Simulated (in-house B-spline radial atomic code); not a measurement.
A calculation on Og⁵⁺: its settings, and results tabulated from the run. Method: scalar-relativistic (X2C) B3LYP, spin-polarised, spherical fractional occupations, Fermi nucleus of rms radius 6.13519 fm. Calculated with a radial B-spline atomic code at the basis-set limit.

Command:
```bash
python run_scf.py task.json out
```
Settings (nuclear radius in fm, mass in u):
```
Z                118
configuration    [Rn] 5f14 6d10 7s2 7p1
hamiltonian      x2c
method           b3lyp
spin_polarised   True
nucleus          fermi
rms_radius       6.13519
atomic_mass      295.21618
speed_of_light   137.035999084
```

Output (hartree, bohr):
```
 radial grid: 73 intervals, B-splines of order 8, outer radius 42.9825 bohr

 iter        energy (Eh)    residual
    1      -54300.779656    4.04e+00
    2      -54318.068004    3.99e-01
    3      -54320.964224    1.75e-01
    4      -54321.195176    7.02e-02
    5      -54321.218568    1.87e-02
    6      -54321.222137    2.13e-03
    7      -54321.222207    6.46e-04
    8      -54321.222220    1.25e-05
    9      -54321.222220    1.37e-06
   10      -54321.222220    1.42e-07

 total energy                    -54321.22222
 kinetic                           82829.8942
 electron-nucleus                -155193.8209
 Hartree                           18844.7462
 exact exchange                     -156.5732
 exchange-correlation               -645.4685

 orbital      occ     eigenvalue          <r>       <r^2>       <1/r>       r_max
 1s up      1.000     -8136.4469   0.00772299 9.32816e-05     279.304    0.003338
 1s down    1.000     -8136.4459   0.00772298 9.32815e-05     279.304    0.003338
 2s up      1.000     -1704.6402    0.0357253  0.00159261     71.3929     0.03038
 2s down    1.000     -1704.6397    0.0357253  0.00159261     71.3929     0.03038
 2p up      3.000     -1254.0903    0.0373607  0.00174361     35.7538     0.02818
 2p down    3.000     -1254.0895    0.0373608  0.00174361     35.7538     0.02818
 3s up      1.000      -465.6722    0.0966306   0.0108815     23.2203     0.09016
 3s down    1.000      -465.6715    0.0966307   0.0108816     23.2203     0.09016
 3p up      3.000      -346.0648      0.10704   0.0134527     14.0675     0.09927
 3p down    3.000      -346.0640      0.10704   0.0134528     14.0674     0.09927
 3d up      5.000      -271.3401     0.101328   0.0120016     11.8299     0.08369
 3d down    5.000      -271.3396     0.101328   0.0120016     11.8299     0.08369
 4s up      1.000      -138.9940     0.207833   0.0490487     9.37943      0.2008
 4s down    1.000      -138.9930     0.207834   0.0490488      9.3794      0.2008
 4p up      3.000      -100.1493     0.235541   0.0632561     6.36148       0.227
 4p down    3.000      -100.1482     0.235541   0.0632562     6.36146       0.227
 4d up      5.000       -72.2332     0.246729   0.0700484     5.42958      0.2329
 4d down    5.000       -72.2324     0.246728   0.0700479      5.4296      0.2329
 5s up      1.000       -40.0280     0.407992      0.1865     4.19531       0.398
 5s down    1.000       -40.0261     0.407997    0.186505     4.19524       0.398
 5p up      3.000       -26.8203     0.473738    0.252071     3.03823      0.4584
 5p down    3.000       -26.8186     0.473739     0.25207     3.03817      0.4584
 4f up      7.000       -49.1277      0.23328   0.0625514      5.0037      0.1951
 4f down    7.000       -49.1271     0.233279   0.0625509     5.00371      0.1951
 5d up      5.000       -16.5226     0.535946    0.325048     2.53045      0.5075
 5d down    5.000       -16.5211      0.53592    0.325017     2.53058      0.5075
 6s up      1.000       -10.1742     0.806536    0.723932     1.87264       0.771
 6s down    1.000       -10.1694     0.806637    0.724128     1.87247       0.771
 6p up      3.000        -6.2630     0.990066     1.09317     1.36421      0.9272
 6p down    3.000        -6.2586     0.989897     1.09258     1.36415      0.9274
 5f up      7.000        -7.7158     0.612165    0.431797     2.11155      0.5468
 5f down    7.000        -7.7139     0.612126    0.431741     2.11169      0.5468
 6d up      5.000        -3.2619       1.2793     1.84104     1.01587       1.146
 6d down    5.000        -3.2533      1.27499     1.82775     1.01922       1.145
 7s up      1.000        -2.8671      1.71292     3.25121    0.791804       1.597
 7s down    1.000        -2.8352      1.70575     3.22614     0.79731       1.591
 7p up      1.000        -1.9010       2.2042     5.37757    0.579076       2.048
```


Caution: exact exchange at fractional occupations of open shells leaves self-interaction of up to several eV.

One-electron X2C: radii and densities carry no picture-change correction, so inner-shell <1/r> comes out high (for 1s by about 2 % at Z = 33, 5 % at 54, 10 % at 75, 30 % at 118) and <r> low.

The calculation behind this took 0.28 s of wall time on one thread (processor not recorded).
